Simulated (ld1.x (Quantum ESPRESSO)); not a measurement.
**PBE RRKJ dataset for cerium, scalar-relativistic all-electron reference.**

```
Element                 : Ce
Generator               : ld1.x (Quantum ESPRESSO) 7.5
Type                    : norm-conserving RRKJ (Kleinman–Bylander form)
Functional              : PBE
Relativity              : scalar-relativistic
Frozen core             : [Kr] 4d10 5s2
Valence charge          : 10
Reference configuration : 4f1 5p6 5d1 6s1.75 6p0.25
Partial waves           : 5p (bound): rc 2.20 bohr; 5d (bound): rc 2.10 bohr; 4f (bound): rc 1.20 bohr; 6s (bound): rc 4.10 bohr
Local potential         : the s channel
Core correction         : Bessel-smoothed model core, default radius (core density twice the valence density)
```

Occupied shells without a wave of their own: 6p. They enter only through the test configuration that unscreens the potential, and ld1.x also counts them in the model core charge.

All-electron outer shells of the reference configuration (PBE, scalar-relativistic, ld1.x):

| shell | level (eV) | outermost node (bohr) | outermost maximum (bohr) |
| --- | --- | --- | --- |
| 4d | -110.78 | 0.31 | 0.66 |
| 5s | -40.88 | 0.75 | 1.37 |
| 5p | -23.51 | 0.81 | 1.55 |
| 4f | -5.67 | – | 0.71 |
| 6s | -3.91 | 1.82 | 3.72 |
| 5d | -3.29 | 0.92 | 2.15 |
| 6p | -1.49 | 2.15 | 4.84 |

Results:

```
Cutoffs needed           : 140 Ry and 160 Ry (the cutoffs (Ry, on a coarse ladder) from which the occupation-weighted sum of valence levels, in a spherical-Bessel basis at the reference potential, stays within 10 and 1 mRy of its value at 400 Ry)
Ghost test               : no extra level below or beside the all-electron valence levels (p, d, f, s tested) (spherical-Bessel basis up to 400 Ry, 20 bohr box)
Largest excitation error : -1101 meV (all-electron minus pseudo) for 4f2 5p6 5d1 6s0 6p0, out of 7 test configurations
```

The potential misses its own reference levels by up to 0.3 eV. ld1.x takes every shell without a wave as core, so the model core holds the 6p electrons as well and exchange and correlation see them twice. This cancels in the reference configuration, but the file is broken for other ones, and its errors say nothing about a proper core correction.

Generation and tests took about 4.5 s on one core of a shared server CPU.
